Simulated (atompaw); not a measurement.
Building the PAW (atompaw) potential for polonium (LDA (PW92), scalar-relativistic).

- Element: polonium
- Generator: atompaw 4.2.0.5
- Type: PAW
- Functional: LDA (PW92)
- Relativity: scalar-relativistic
- Frozen core: [Kr] 4d10 4f14
- Valence charge: 24
- Reference configuration: 5s2 5p6 5d10 6s2 6p4
- Partial waves: 5s (bound): rc 1.50 bohr; 6s (bound): rc 1.75 bohr; 5p (bound): rc 1.70 bohr; 6p (bound): rc 1.75 bohr; 5d (bound): rc 1.75 bohr; 5d channel at -0.3 Ry: rc 0.45 bohr
- Local potential: vpsmatchnc scheme with l = 3 at 0 Ry, radius 1.70 bohr
- Core correction: smooth core density matched at 1.25 bohr
- Augmentation charge: sinc compensation charge, radius 1.50 bohr; PAW radius 1.75 bohr; waves and projectors: custom rrkj gramschmidtortho

All-electron outer shells of the reference configuration (LDA (PW92), scalar-relativistic, ld1.x):

```tsv
shell	level (eV)	outermost node (bohr)	outermost maximum (bohr)
4d	-458.76	0.18	0.38
4f	-173.48	–	0.34
5s	-172.13	0.43	0.76
5p	-106.27	0.47	0.83
5d	-33.34	0.50	0.99
6s	-17.20	0.96	1.79
6p	-5.81	1.11	2.30
```

Task: Does the generator finish with these settings?

Result: No. atompaw 4.2.0.5 stopped with "atompaw: The overlap operator has at least one negative eigenvalue!": the overlap operator built from these waves and projectors is not positive definite.

Time and hardware: the atompaw run behind this lasted 20 s of wall time on one thread (processor not recorded).
